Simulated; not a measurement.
Geometry (Å), basis def2-TZVPD:
```xyz
17

C      2.61138    -0.05888    -0.61107
C      1.11733     0.23576    -0.70929
C      0.34881    -0.24313     0.52716
C     -1.14013     0.06112     0.47849
C     -1.68466     0.90221     1.32101
C     -1.94259    -0.65324    -0.58010
H      3.05304     0.43353     0.25851
H      3.14395     0.28986    -1.49762
H      2.79520    -1.13143    -0.51211
H      0.71142    -0.24069    -1.60499
H      0.95652     1.31073    -0.82994
H      0.47711    -1.32733     0.63145
H      0.78496     0.21255     1.41877
H     -1.36009     1.51822     2.14552
H     -3.00296    -0.42495    -0.49259
H     -1.80838    -1.73537    -0.49263
H     -1.61161    -0.36817    -1.58154
```

Output of a run of the program:

```
WARN dft: RAYON_NUM_THREADS=12 ignored (pool sized by the plan → 12); use --threads N
Functional definition: PBE
integrals: 0.28 GiB planned
1605 factors; their error is unknown
0.49 GiB of the device are held for the grids
1.96 GiB of device memory are held for the factors and their scratch space
mean field: 2.58 GiB planned
mean field evaluation 1: about -6370.8840 eV, gradient 6.6e1 eV
mean field evaluation 2: about -6315.3587 eV, gradient 1.2e2 eV
mean field evaluation 4: about -6390.8395 eV, gradient 1.7e1 eV
mean field evaluation 8: about -6392.2938 eV, gradient 2.6e-1 eV
mean field evaluation 16: about -6392.2150 eV, gradient 3.0e-3 eV
mean field -6392.21499081 eV, -234.9095681131 hartree, gradient 4.7e-5 eV, S^2 0.757872; 0 other end points of the search recorded, 0 dependent functions left out
the calculation of the forces begins
reference -6392.21505135 eV, -234.9095703380 hartree; 24, 23 occupied and 297, 298 virtual orbitals, 1605 factors
Total energy: -6392.21505135 eV, -234.9095703380 hartree
Atom 0 at     2.611385    -0.058877    -0.611067 Å, force    -0.193140     0.036288    -0.012106 eV/Å
Atom 1 at     1.117334     0.235761    -0.709291 Å, force     0.124551    -0.097528     0.165891 eV/Å
Atom 2 at     0.348806    -0.243131     0.527157 Å, force    -0.073330     0.119768    -0.179491 eV/Å
Atom 3 at    -1.140135     0.061120     0.478485 Å, force     0.107460    -0.285936    -0.287433 eV/Å
Atom 4 at    -1.684664     0.902211     1.321010 Å, force    -0.274284     0.176946     0.136885 eV/Å
Atom 5 at    -1.942586    -0.653242    -0.580099 Å, force     0.095738     0.083129     0.141774 eV/Å
Atom 6 at     3.053036     0.433530     0.258514 Å, force     0.118845     0.118451     0.212469 eV/Å
Atom 7 at     3.143953     0.289856    -1.497621 Å, force     0.138145     0.084316    -0.218070 eV/Å
Atom 8 at     2.795197    -1.131426    -0.512114 Å, force     0.057226    -0.263185     0.023895 eV/Å
Atom 9 at     0.711419    -0.240691    -1.604995 Å, force    -0.109727    -0.120983    -0.242336 eV/Å
Atom 10 at     0.956521     1.310730    -0.829943 Å, force    -0.041658     0.279902    -0.036169 eV/Å
Atom 11 at     0.477110    -1.327333     0.631451 Å, force     0.030558    -0.292858     0.032836 eV/Å
Atom 12 at     0.784964     0.212551     1.418767 Å, force     0.116404     0.121624     0.246487 eV/Å
Atom 13 at    -1.360092     1.518216     2.145525 Å, force     0.066801     0.188852     0.245242 eV/Å
Atom 14 at    -3.002961    -0.424949    -0.492594 Å, force    -0.273697     0.060761     0.020656 eV/Å
Atom 15 at    -1.808378    -1.735368    -0.492630 Å, force     0.029396    -0.274866     0.014140 eV/Å
Atom 16 at    -1.611608    -0.368167    -1.581538 Å, force     0.080713     0.065321    -0.264671 eV/Å
Dipole moment:     0.216986    -0.094314    -0.096916 e Å
```

Write an input that produces this run.

One answer among several that fit: 
Input:
```yaml
crystal:
  periodic: [false, false, false]
  atoms:
    - {symbol: C, position_ang: [2.61138497, -0.05887699, -0.61106675]}
    - {symbol: C, position_ang: [1.11733448, 0.23576107, -0.70929090]}
    - {symbol: C, position_ang: [0.34880589, -0.24313114, 0.52715723]}
    - {symbol: C, position_ang: [-1.14013499, 0.06111966, 0.47848545]}
    - {symbol: C, position_ang: [-1.68466437, 0.90221094, 1.32101023]}
    - {symbol: C, position_ang: [-1.94258610, -0.65324190, -0.58009879]}
    - {symbol: H, position_ang: [3.05303590, 0.43353042, 0.25851375]}
    - {symbol: H, position_ang: [3.14395277, 0.28985555, -1.49762114]}
    - {symbol: H, position_ang: [2.79519689, -1.13142613, -0.51211410]}
    - {symbol: H, position_ang: [0.71141918, -0.24069131, -1.60499484]}
    - {symbol: H, position_ang: [0.95652133, 1.31073020, -0.82994344]}
    - {symbol: H, position_ang: [0.47711026, -1.32733283, 0.63145101]}
    - {symbol: H, position_ang: [0.78496400, 0.21255132, 1.41876687]}
    - {symbol: H, position_ang: [-1.36009246, 1.51821620, 2.14552496]}
    - {symbol: H, position_ang: [-3.00296136, -0.42494879, -0.49259445]}
    - {symbol: H, position_ang: [-1.80837792, -1.73536810, -0.49262971]}
    - {symbol: H, position_ang: [-1.61160771, -0.36816656, -1.58153778]}
basis:
  gaussian:
    orbitals: def2-TZVPD
hamiltonian:
  xc: {name: PBE}
magnetization: {spin_polarized: true, initial_magnetization: 1}
output: {forces: true}
```
